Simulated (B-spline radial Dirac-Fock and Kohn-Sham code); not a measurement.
## Electron momentum distribution of At⁵⁺: Compton profiles

System: astatine as At⁵⁺ in the configuration 1s2 2s2 2p6 3s2 3p6 3d10 4s2 4p6 4d10 4f14 5s2 5p6 5d10 6s2, inside a Watson sphere of charge -5 and radius 1.6 Å (a model of the Madelung potential; inside it an electron's potential energy is raised by 45.0 eV).

Input file task.json (cfg lists n, l and occupation; rrms is the nuclear radius in fm):

```json
{"items": [{
  "Z": 85,
  "q": 5,
  "cfg": [[1, 0, 2], [2, 0, 2], [2, 1, 6], [3, 0, 2], [3, 1, 6], [3, 2, 10], [4, 0, 2], [4, 1, 6], [4, 2, 10], [4, 3, 14], [5, 0, 2], [5, 1, 6], [5, 2, 10], [6, 0, 2]],
  "A": 210,
  "rrms": 5.5391,
  "watson": [-5, 1.6],
  "do": ["scatter"],
  "s": [0.0, 0.05, 0.1, 0.15, 0.2, 0.25, 0.3, 0.35, 0.4, 0.45, 0.5, 0.6, 0.7, 0.8, 0.9, 1.0, 1.1, 1.2, 1.4, 1.6, 1.8, 2.0, 2.5, 3.0, 3.5, 4.0, 5.0, 6.0],
  "pz": [0, 0.1, 0.2, 0.3, 0.4, 0.5, 0.6, 0.8, 1.0, 1.2, 1.4, 1.6, 1.8, 2.0, 2.5, 3.0, 4.0, 5.0, 7.0, 10.0, 15.0, 20.0, 30.0, 40.0, 60.0, 100.0],
  "hv_scatter": [1000, 5000, 8047.8, 10000, 17479.3, 30000, 500000, 1000000]
}]}
```

Command: `python xray_run.py task.json out`

Calculated with a radial B-spline solver, using the impulse approximation on relativistic Hartree-Fock (Dirac-Fock) wave functions, averaged over the configuration. pz is in atomic units of momentum; subshell profiles are per electron, for a selection of subshells; open shells are spread over both j values by their weights.

```tsv
pz	J total	J 2p1/2	J 4d3/2	J 5p1/2	J 6s1/2
0	8.153	0.0145	0.0674	0.193	0.697
0.1	8.116	0.0145	0.0674	0.193	0.680
0.2	8.011	0.0145	0.0674	0.193	0.632
0.3	7.851	0.0145	0.0674	0.193	0.559
0.4	7.657	0.0145	0.0674	0.193	0.473
0.5	7.448	0.0145	0.0674	0.192	0.383
0.6	7.242	0.0145	0.0674	0.191	0.298
0.8	6.877	0.0145	0.0674	0.188	0.165
1	6.586	0.0145	0.0674	0.183	0.0912
1.2	6.335	0.0145	0.0674	0.174	0.0621
1.4	6.079	0.0145	0.0674	0.162	0.0557
1.6	5.791	0.0145	0.0673	0.148	0.0554
1.8	5.466	0.0145	0.0673	0.131	0.0531
2	5.117	0.0145	0.0671	0.114	0.0471
2.5	4.264	0.0145	0.0666	0.0725	0.0251
3	3.594	0.0145	0.0654	0.0412	0.0106
4	2.832	0.0145	0.0603	0.0144	0.00537
5	2.404	0.0145	0.0515	0.0115	0.00461
7	1.683	0.0144	0.0292	0.00810	0.00115
10	0.9628	0.0142	0.00786	0.00163	0.000567
15	0.4746	0.0132	0.00241	0.000973	0.000145
20	0.2686	0.0116	0.00213	0.000390	5.27e-05
30	0.1058	0.00756	0.000675	6.24e-05	2.73e-05
40	0.04997	0.00425	0.000161	5.60e-05	5.16e-06
60	0.01617	0.00120	1.19e-05	2.00e-05	1.62e-06
100	0.003602	0.000135	< 1e-6	2.11e-06	< 1e-6
```

J(0) = 8.153. The 6s1/2 subshell gives the largest part, 17 %.

Mean momentum ⟨p⟩ by subshell (a.u.): 1s1/2 96.3, 2s1/2 34.3, 2p1/2 44.8, 2p3/2 37.7, 3s1/2 17.2, 3p1/2 20.5, 3p3/2 18.3, 3d3/2 22.1, 3d5/2 21.4, 4s1/2 9.05, 4p1/2 10.2, 4p3/2 9.28, 4d3/2 10.4, 4d5/2 10.1, 4f5/2 10.7, 4f7/2 10.6, 5s1/2 4.17, 5p1/2 4.44, 5p3/2 4.02, 5d3/2 3.94, 5d5/2 3.80, 6s1/2 1.73.
